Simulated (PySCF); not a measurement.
Lowest triplet excitation (TDA) (eV) of eight silicon and germanium compounds: TDDFT-PBE beside TDDFT-PBE0, computed with PySCF for isolated molecules in the bases named; differences from unrounded values. The eight are the first of their class met in an unordered collection, after screening for sound electronic states; none was chosen by its value. Each molecule has one DFT geometry for both levels.

```tsv
molecule	basis	TDDFT-PBE0	TDDFT-PBE	difference
C4H7FSi, SMILES C1[C@@H](F)C(=C1)[SiH3]	def2-SVPD	3.95	4.04	0.09
C4H8OSi, SMILES C(C#C[SiH3])CO	def2-SVPD	4.80	4.81	0.01
C5H8Si, SMILES C#CC(=C)[SiH2]C	def2-SVPD	3.25	3.28	0.03
Ge(F)(Cl)2(OH) (Cl₂FGeHO), SMILES [Cl][Ge]([F])([Cl])[OH]	def2-SVPD	5.90	5.18	-0.72
difluoromethyl(methyl)silane (C₂H₆F₂Si), SMILES C[SiH2]C(F)F	def2-SVPD	7.29	6.48	-0.81
Si(Br)(Me)(OH)2 (CH₅BrO₂Si), SMILES O[Si](O)(C)Br	def2-SVPD	6.89	6.18	-0.71
C2H4F2Si2, SMILES C#C[Si@H](F)[SiH2]F	def2-SVPD	4.63	4.50	-0.13
C2H7NSi2, SMILES [SiH3][C@H]1N=C[SiH2]1	def2-SVPD	3.26	3.15	-0.12
```

TDDFT-PBE lies below TDDFT-PBE0 in 5 and above it in 3 of the eight; the mean signed difference is -0.29 and the largest -0.81 eV.
